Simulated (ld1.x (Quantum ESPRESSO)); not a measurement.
Pseudopotential generation for hafnium: ultrasoft, LDA (PZ), fully relativistic.

The input file (ld1.x (Quantum ESPRESSO) 7.5):

```
&input
   title='Hf', zed=72., rel=2, dft='PZ', iswitch=3,
   config='[Xe] 4f14 5d2 6s1 6p0', rel_dist='average',
   nld=5, rlderiv=2.90, eminld=-7.0, emaxld=5.0, deld=0.02
 /
 &inputp
   pseudotype=3, tm=.true., lloc=-1, rcloc=1.70,
   nlcc=.true., rcore=1.40,
   which_augfun='PSQ', rmatch_augfun=1.90,
   file_pseudopw='Hf.UPF', file_wfcaegen='ae.wfc', file_wfcncgen='nc.wfc', file_beta='beta', file_chi='chi', file_wfcusgen='us.wfc'
 /
6
5S  1  0   2.00   0.00  1.80  1.90  0.0
6S  2  0   1.00   0.00  1.80  1.90  0.0
5P  2  1   6.00   0.00  1.75  1.95  0.0
6P  3  1   0.00   0.00  1.75  1.95  0.0
5D  3  2   2.00   0.00  2.30  2.65  0.0
5D  3  2   0.00   1.45  2.30  2.65  0.0
 &test
   configts(1)='5s2 5p6 5d2 6s1 6p0'
 /
```

Command:

```bash
ld1.x < Hf.in > Hf.out
```

The program printed (shortened: banner, matrices, multipoles, cross overlaps and the repeated all-electron block are left out):

```
[... start of the log left out ...]
      Integrated core pseudo-charge :   3.12

     Fully relativistic calculation: |psi|^2

     Wfc 5S LC norm =  0.99962656 SC norm =  0.00037344 missing  0.00000001

     Wfc 6S LC norm =  0.99995113 SC norm =  0.00004629 missing  0.00000258

     Wfc 5P LC norm =  0.99970075 SC norm =  0.00029923 missing  0.00000003

     Wfc 5P LC norm =  0.99974546 SC norm =  0.00025439 missing  0.00000015

     Wfc 6P LC norm =  0.99996845 SC norm =  0.00003122 missing  0.00000034

     Wfc 6P LC norm =  0.99997193 SC norm =  0.00002410 missing  0.00000398

     Wfc 5D LC norm =  0.99990180 SC norm =  0.00009816 missing  0.00000004

     Wfc 5D LC norm =  0.99990895 SC norm =  0.00008765 missing  0.00000339
      Wfc-us  5S rcutus= 1.912  Estimated cut-off energy=    15.26 Ry
      Wfc-us  6S rcutus= 1.912  Estimated cut-off energy=    31.01 Ry
      Wfc-us  5P rcutus= 1.961  Estimated cut-off energy=    22.14 Ry
      Wfc-us  5P rcutus= 1.961  Estimated cut-off energy=    21.77 Ry
      Wfc-us  6P rcutus= 1.961  Estimated cut-off energy=    40.88 Ry
      Wfc-us  6P rcutus= 1.961  Estimated cut-off energy=    38.83 Ry
      Wfc-us  5D rcutus= 2.647  Estimated cut-off energy=    16.52 Ry
      Wfc-us  5D rcutus= 2.647  Estimated cut-off energy=    16.46 Ry
      Wfc-us  5D rcutus= 2.647  Estimated cut-off energy=    30.93 Ry
      Wfc-us  5D rcutus= 2.647  Estimated cut-off energy=    30.70 Ry

 %%%%%%%%%%%%%%%%%%%%%%%%%%%%%%%%%%%%%%%%%%%%%%%%%%%%%%%%%%%%%%%%%%%%%%%%%%%%%%
     Error in routine find_q (1):
     problem finding q
 %%%%%%%%%%%%%%%%%%%%%%%%%%%%%%%%%%%%%%%%%%%%%%%%%%%%%%%%%%%%%%%%%%%%%%%%%%%%%%

     stopping ...
```

The run stopped because no Bessel wave vectors were found that match the logarithmic derivative at the chosen radius.

The run took about 0.16 s on one core of a shared server CPU.
